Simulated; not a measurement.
Species: the palladium ion Pd+. Configuration: [Ar] 3d10 4s1 4p6 4d10 (not the ground configuration).

Calculated with a radial shooting solver on a logarithmic mesh with Libxc functionals: scalar-relativistic Kohn-Sham, LDA (Slater exchange, Perdew-Wang correlation), spin-polarised, spherical densities, point nucleus; open shells are filled with parallel spins first (spin-orbit coupling, left out, can overturn this in heavy ions).

Energy parts (hartree):
part                        energy
total                  -5037.77440
kinetic                 5223.88127
electron-nucleus      -12156.64072
Hartree                 2033.57529
exchange-correlation    -138.59025

Orbitals (lengths in bohr, moments of r in powers of bohr; <r^-3> diverges for s and p1/2; r(90%) holds 90 % of the orbital's charge):
| orbital | occ. | eigenvalue (hartree) | <r^4> | <1/r> | <r^-3> | r(90%) |
|---|---|---|---|---|---|---|
| 1s up | 1 | -887.5653 | 4.898e-06 | 48.19 | - | 0.0572 |
| 1s down | 1 | -887.5530 | 4.898e-06 | 48.19 | - | 0.0572 |
| 2s up | 1 | -130.0805 | 0.0008779 | 10.93 | - | 0.214 |
| 2s down | 1 | -130.0711 | 0.0008779 | 10.93 | - | 0.214 |
| 2p up | 3 | -116.7621 | 0.0006280 | 10.58 | 3501 | 0.196 |
| 2p down | 3 | -116.7529 | 0.0006280 | 10.58 | 3501 | 0.196 |
| 3s up | 1 | -23.88426 | 0.04191 | 3.821 | - | 0.560 |
| 3s down | 1 | -23.87069 | 0.04185 | 3.821 | - | 0.560 |
| 3p up | 3 | -19.50560 | 0.04498 | 3.642 | 617.7 | 0.571 |
| 3p down | 3 | -19.49151 | 0.04490 | 3.643 | 617.9 | 0.571 |
| 3d up | 5 | -12.52614 | 0.04398 | 3.418 | 84.12 | 0.568 |
| 3d down | 5 | -12.51188 | 0.04383 | 3.419 | 84.17 | 0.567 |
| 4s up | 1 | -3.64449 | 1.511 | 1.471 | - | 1.37 |
| 4s down | 0 | -3.60053 | 1.528 | 1.467 | - | 1.37 |
| 4p up | 3 | -2.37875 | 2.358 | 1.320 | 102.9 | 1.53 |
| 4p down | 3 | -2.33920 | 2.407 | 1.315 | 102.0 | 1.53 |
| 4d up | 5 | -0.59365 | 12.27 | 0.9586 | 8.030 | 2.27 |
| 4d down | 5 | -0.56911 | 13.34 | 0.9441 | 7.762 | 2.32 |
| 5s up | 0 | -0.42130 | 128.4 | 0.4528 | - | 4.16 |
| 5s down | 0 | -0.42069 | 129.8 | 0.4512 | - | 4.18 |
| 5p down | 0 | -0.23486 | 384.7 | 0.3453 | 6.200 | 5.48 |
| 5p up | 0 | -0.23464 | 382.9 | 0.3459 | 6.188 | 5.48 |
| 5d up | 0 | -0.07072 | 8476 | 0.1637 | 0.1924 | 12.0 |
| 5d down | 0 | -0.07052 | 8596 | 0.1637 | 0.2003 | 12.0 |
| 4f down | 0 | -0.03213 | 157900 | 0.06767 | 0.0005411 | 24.9 |
| 4f up | 0 | -0.03212 | 158200 | 0.06760 | 0.0005386 | 24.9 |

The highest occupied level is 4d down at -15.486 eV. The configuration is held as typed, so some empty levels lie below it. Spin moment in Bohr magnetons: 1.

Run time: the run behind this took 0.3 s of wall time on one thread (processor not recorded).
